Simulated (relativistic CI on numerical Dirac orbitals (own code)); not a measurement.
Calculated at this level of theory: Dirac-Coulomb-Breit CI, orbitals from a KLI potential per configuration, model QED, unscaled Slater integrals (own radial code, finite nucleus).

The strongest absorption lines from the ground level of an ion, among the configurations computed and to levels below about 1160 eV (vacuum wavelength in nm, gf): 2.2073 (0.2), 3.0480 (1.3), 4.0212 (3.6), 6.6975 (3.2), 8.9219 (0.042).

Problem. Which ion is it?
A. Rf XXXVII
B. Md XXXIV
C. Ds XLIII
D. Cf XXXI

Solution. A. Rf XXXVII has 68 electrons and the ground level 5s2.5p6 1S_0; the strongest line goes to 5s2.5p5.5d 1P°_1. The pattern of lines fixes the number of electrons, and along that sequence the line energies rise steadily with the charge (about as its square where n changes within one kind of shell, about linearly where n is kept but much faster in heavy ions where fine structure, which grows about as Z⁴, sets the gap, and irregularly where shells cross), which fixes Z. Configurations outside the model, such as inner-shell arrays, can give stronger lines. At this charge energies of transitions that change n are usually good to better than 1 %, and those within a shell (Δn = 0) to a few per cent.

LS names give the leading component of a level, which can be under half, so a name can repeat, a term be missing and a line seem to break the LS rules.

The calculation behind this took 2.1 s (wall time) on one thread of Arm Neoverse N1. The host was shared with other jobs.
